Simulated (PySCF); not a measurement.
Two species compared at the same levels of theory.

First species: Cu(py)(SiH3), C₅H₈CuNSi (singlet state).
SMILES: `[SiH3][Cu]<-[n]1ccccc1`

Second species: CH9NSi3.
Geometry (PBE0-D3(BJ)/def2-SVP, Å), atoms numbered from 1 in this order:
```xyz
14
CH9NSi3 angstrom
N     -2.1890   -1.6593   -0.7100
C     -1.4618   -0.8683   -0.0299
Si     0.0916    0.0682   -0.6223
Si    -0.2439    2.3789   -0.3850
Si     1.9315   -0.5820    0.6836
H     -1.8336   -1.7465   -1.6706
H     -1.7646   -0.7064    1.0237
H      0.3142   -0.2906   -2.0615
H     -1.4004    2.8388   -1.2127
H      0.9847    3.1230   -0.8003
H     -0.5252    2.6782    1.0533
H      3.1600    0.1527    0.2512
H      2.1715   -2.0526    0.5652
H      1.6492   -0.2488    2.1142
```

Levels: CAM-B3LYP/def2-SVPD for HOMO energy, LUMO energy, HOMO–LUMO gap and static isotropic polarisability; TDDFT CAM-B3LYP/def2-SVPD for lowest singlet excitation; TDA CAM-B3LYP/def2-SVPD for lowest triplet excitation (Tamm–Dancoff). Geometries: PBE0-D3(BJ)/def2-SVP. Each structure is a single optimised conformer of the isolated species, non-relativistic unless stated. Electronic properties by PySCF.

Dipoles, sizes and rotational constants follow the conformer. The torsions of the flexible species, by atom-mapped SMILES:
- `[H]/[N:1]=[CH:2]\[SiH:3]([SiH3:4])[SiH3:5]`: N1–C2–Si3–Si4 121°

```json
{"property": "HOMO energy", "column X": "-7.01 eV", "column Y": "-8.61 eV"}
{"property": "LUMO energy", "column X": "-1.10 eV", "column Y": "-0.09 eV"}
{"property": "HOMO–LUMO gap", "column X": "5.91 eV", "column Y": "8.52 eV"}
{"property": "lowest singlet excitation", "column X": "3.63 eV", "column Y": "4.30 eV"}
{"property": "lowest triplet excitation (Tamm–Dancoff)", "column X": "3.52 eV", "column Y": "3.51 eV"}
{"property": "static isotropic polarisability", "column X": "125.5 au", "column Y": "111.5 au"}
```

Problem. Which column belongs to which species?

Solution. Column X is the first species and column Y the second. The first has 16 atoms and 88 electrons, the second 14 and 64.

Problem. How does each property change from the first species to the second?

Solution. HOMO energy -1.60 eV; LUMO energy +1.01 eV; HOMO–LUMO gap +2.61 eV; lowest singlet excitation +0.67 eV; lowest triplet excitation (Tamm–Dancoff) -0.01 eV; static isotropic polarisability -14.0 au.

On the first: S1 lies 2.28 eV below the HOMO–LUMO gap; its leading configuration is HOMO→LUMO, weight 0.90. The vertical singlet–triplet gap S1 − T1 is 0.11 eV (TDDFT singlet less Tamm–Dancoff triplet; S1: HOMO→LUMO, weight 0.90; T1: HOMO→LUMO, weight 0.84).

On the second: The principal polarisabilities are 93.2, 118.0 and 123.2 au; their mean is the isotropic value. S1 lies 4.22 eV below the HOMO–LUMO gap; its leading configuration is HOMO→LUMO, weight 0.92.

Timing: of two timed runs behind this (TDDFT CAM-B3LYP/def2-SVPD; inputs of 14 to 16 atoms), the shorter took 1.8 min of wall time and the longer 3.3 min, on one thread of Arm Neoverse N1 or Arm Neoverse V1. The hosts were shared with other jobs.
